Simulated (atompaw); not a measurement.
**Building the PAW (atompaw) potential for He (Z = 2) (PBE, non-relativistic).**

The input file (atompaw 4.2.0.5):

```
He 2
GGA-PBE loggrid 1500 logderivrange -3 5 201
1 0 0 0 0 0
0 0 0
v
1
0.65 0.50 0.45 0.55
y
1.55
n
y
0.1
y
2.05
n
custom rrkj gramschmidtortho besselshape
2 1 troulliermartins
0.65
0.65
0.65
0.65
PWSCFOUT
UPFDX 0.0125d0 UPFXMIN -7.d0 UPFZMESH 2.d0
END
```

Command:

```bash
atompaw < He.input > He.log
```

Output (summary file):

```
[... start of the log left out ...]
   1  0      2.0000000E+00 -1.1585814E+00

 Total energy
   Total                    :       -5.78586973389332
   Valence                  :       -5.78586973389332

 PAW parameters:
       lmax =            1
         rc =   0.65058581154326978
        irc =          785
   rc_shape =   0.49976311771387660
    rc_vloc =   0.44845368648574152
    rc_core =   0.54941677842352976
   Vloc: Norm-conserving Troullier-Martins with l= 2;e=   1.0000E+00
   Projector type: RRKJ pseudization + Gram-Schmidt ortho.
   Bessel compensation charge shape zeroed at   4.9976E-01

 Number of basis functions     4
 No.   n  nodes  l      Energy         Cp coeff         Occ
  1    1    0    0   -0.1158581E+01  0.1000000E+01  0.2000000E+01
  2  999    1    0    0.1550000E+01 -0.1860120E-02  0.0000000E+00
  3  999    0    1    0.1000000E+00  0.1000000E+01  0.0000000E+00
  4  999    1    1    0.2050000E+01  0.1470731E-01  0.0000000E+00

 Eigenvalues of overlap operator (in the basis of projectors):
    1       -7.94700033E+04
    2        1.92454878E+00
    3        4.49039021E+01
    4        9.21662677E+02

The overlap operator has at least one negative eigenvalue!
It might be not positive definite...
Program is stopping.
This probably means that your projectors are too similar
or that your PAW basis is incomplete.
Advice: try to change your input parameters (f.i. : reference energies).
```

The run stopped because the overlap operator built from these waves and projectors is not positive definite.

The run took about 0.24 s on one core of a shared server CPU.
